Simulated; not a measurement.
Charge is removed step by step from the 1s1/2 level of the beryllium ion Be2+, starting from [He]. Method: Dirac Kohn-Sham, LDA (Slater exchange, Perdew-Wang correlation), spin-unpolarised, spherical densities, finite nucleus; Fermi nuclear charge, rms radius 2.519 fm; computed with a radial shooting solver on a logarithmic mesh with Libxc functionals. At the starting occupation the eigenvalue is -130.80 eV. Estimate the energy to remove one whole electron from this level, the eigenvalue at the end, and how far E(n) bends from a straight line.

Answer. Delta-SCF 156.92 eV; final eigenvalue -183.63 eV; the deviation from the straight line is -6.618 eV at 0.5 electron removed, the largest on the grid computed. Slater's transition state (half an electron removed) gives 156.76 eV. Integrating minus the eigenvalue over the occupation (Janak's theorem) gives 156.92 eV. The mean slope of the eigenvalue, de/dn, is 52.8 eV per electron. Ionisation energy of Be2+ in the NIST Atomic Spectra Database: 153.90 eV (theoretical).

Beside tabulated values, note that spin-unpolarised runs miss the spin-polarisation part of the exchange energy of open shells.

Run times: 9 timed runs behind this took 0.03 s of wall time each, on one thread (processor not recorded).
